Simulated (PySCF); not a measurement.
Structure problem from calculated spectra and properties.

Formula: C5H6F2O.

| Property | Result |
| --- | --- |
| NMR, other nuclei | isotropic shieldings of nuclei other than C and H, by class: 320 (1 O), 293 (1 F), 312 (1 F) ppm [GIAO PBE0/pcSseg-1] |
| Rotational structure | rotational constants A, B, C: 3.822, 1.366, 1.203 GHz [GFN2-xTB] |
| Dipole | 3.40 D [PBE0/pcSseg-1] |
| 1H NMR | chemical shifts (computed TMS as zero) by class: 7.56 (1 H), 6.27 (1 H), 6.07 (1 H), 3.12 (1 H), 2.81 (1 H), 2.64 (1 H) ppm [GIAO PBE0/pcSseg-1] |
| 13C NMR | chemical shifts (computed TMS as zero) by class: 142.7 (1 C), 136.4 (1 C), 116.8 (1 C), 51.2 (1 C), 49.1 (1 C) ppm [GIAO PBE0/pcSseg-1] |

Electronic properties: PySCF, gas phase, density fitting. Levels stand in brackets. Isolated species at its GFN2-xTB geometry (one conformer only). NMR classes are plain means over equivalent atoms (diastereotopic ones count apart unless rotation or inversion swaps them), as if these changed places fast.

Question: Propose a structure and show how it fits.

Answer: Numbering: `[F:1][CH:2]([F:3])/[CH:4]=[CH:5]\[C@@H:6]1[CH2:7][O:8]1`. Its formula, C5H6F2O, gives 2 degrees of unsaturation: 1 ring and 1 π bond in the structure found. 5 carbons fall into 5 classes; from least to most shielded: alkene CH carbon [C5] (142.7 ppm), alkene CH carbon [C4] (136.4 ppm), CHF2 carbon [C2] (116.8 ppm), ring sp3 carbon bound to oxygen [C7] (51.2 ppm), ring sp3 carbon bound to oxygen [C6] (49.1 ppm). Hydrogen classes from least to most shielded: 1 H on a CHF2 carbon, C2 (7.56 ppm), 1 H on an alkene CH carbon, C5 (6.27 ppm), 1 H on an alkene CH carbon, C4 (6.07 ppm), 1 H on an sp3 carbon bound to oxygen, C6 (3.12 ppm), 1 H on an sp3 carbon bound to oxygen, C7 (2.81 ppm), 1 H on an sp3 carbon bound to oxygen, C7 (2.64 ppm). The other shieldings belong to: 320 ppm, epoxide oxygen [O8]; 293 ppm, fluorine of a CF2 group [F3]; 312 ppm, fluorine of a CF2 group [F1]. The optimised geometry has point group C1 and is an asymmetric top. Structure: `FC(F)/C=C\[C@@H]1CO1`. Computed isomers that give other values at the same levels: `FCC1=CCO[C@H]1F` (13C chemical shifts (computed TMS as zero) by class: 146.3 (1 C), 133.8 (1 C), 120.5 (1 C), 83.8 (1 C), 81.4 (1 C) ppm); `C=C(F)/C(F)=C\OC` (13C chemical shifts (computed TMS as zero) by class: 167.7 (1 C), 149.9 (1 C), 145.6 (1 C), 94.5 (1 C), 61.4 (1 C) ppm); `C=C(C=O)[C@H](F)CF` (13C chemical shifts (computed TMS as zero) by class: 197.3 (1 C), 152.9 (1 C), 144.6 (1 C), 95.1 (1 C), 87.2 (1 C) ppm). The assignments are read from this structure; whether some other isomer fits the data as well wasn't checked. The mirror image fits equally.

Shape of the structure used: `[F:1][CH:2]([F:3])/[CH:4]=[CH:5]\[C@@H:6]1[CH2:7][O:8]1`: F1–C2–C4–C5 155°, C4–C5–C6–C7 56°.

Cost: 4 timed runs behind this (PBE0/pcSseg-1 NMR shielding; inputs of 14 atoms) needed 16 to 35 s of wall time each, on one thread of Arm Neoverse N1 (where recorded). Some hosts were shared, so the times are rough.
